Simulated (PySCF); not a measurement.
These compounds are isomers of formula C$_{5}$H$_{5}$F$_{3}$O$_{2}$.

A. `C(CC(OC=C)=O)(F)(F)F`
B. `FC(F)(F)OC1=COCC1`
C. SMILES FC(F)OC1=COC[C@H]1F
D. SMILES C=C(C(=O)OC)C(F)(F)F

Spectrum 1. ¹³C{¹H} NMR (computed): δ 165.9 (C), 149.1 (CH), 133.4 (C), 104.9 (CH2), 46.7 (CH2).

Spectrum 2. ¹³C{¹H} NMR (computed): δ 146.8 (CH), 140.5 (C), 123.0 (CH), 96.9 (CH), 78.7 (CH2).

Spectrum 3. ¹³C{¹H} NMR (computed): δ 168.6 (C), 142.2 (CH2), 140.0 (C), 131.1 (C), 54.1 (CH3).

Spectrum 4. ¹³C{¹H} NMR (computed): δ 138.1 (CH), 137.9 (C), 129.7 (C), 69.6 (CH2), 33.7 (CH2).

- shielding tensors at PBE0/pcSseg-1 (GIAO)
- coordinates at the GFN2-xTB level
- run in PySCF 2.14.0 with density-fitted response routines
- no solvent, no relativistic terms, rapidly exchanging positions averaged, one conformer

Shifts are taken against calculated references (same method and geometry level): TMS for ¹³C (σref 186.93). Splittings of carbon signals by F and P are missing where no couplings were computed. Shifts are as computed. Against solution values, carbons near 30 ppm lie about +3 ppm off and those near 130 ppm about +5 ppm. Of 1211 compounds with measured shifts, 218 miss one by over three times the rms of a fit or turn the order of signals round; such compounds aren't used in these exercises.

Q: Match each spectrum to its structure.

A: 1–A, 2–C, 3–D, 4–B.

- Spectrum 1 (A): 5 ¹³C signals; δC 165.9 is an ester carbonyl carbon; δC 149.1 is an alkene carbon bearing oxygen.
- Spectrum 2 (C): 5 ¹³C signals; δC 146.8 is an alkene carbon bearing oxygen; δC 140.5 is an alkene carbon bearing oxygen.
- Spectrum 3 (D): 5 ¹³C signals; δC 168.6 is an ester carbonyl carbon; δC 142.2 is a β carbon of a C=C–C=O unit.
- Spectrum 4 (B): 5 ¹³C signals; δC 138.1 is an alkene carbon bearing oxygen; δC 137.9 is an alkene carbon bearing oxygen.

Timing: 4 timed runs behind this (PBE0/pcSseg-1 NMR shielding; inputs of 15 atoms) needed 24 to 32 s of wall time each, on one thread of Arm Neoverse V1 or Arm Neoverse V2 (where recorded). Some hosts were shared with other jobs.
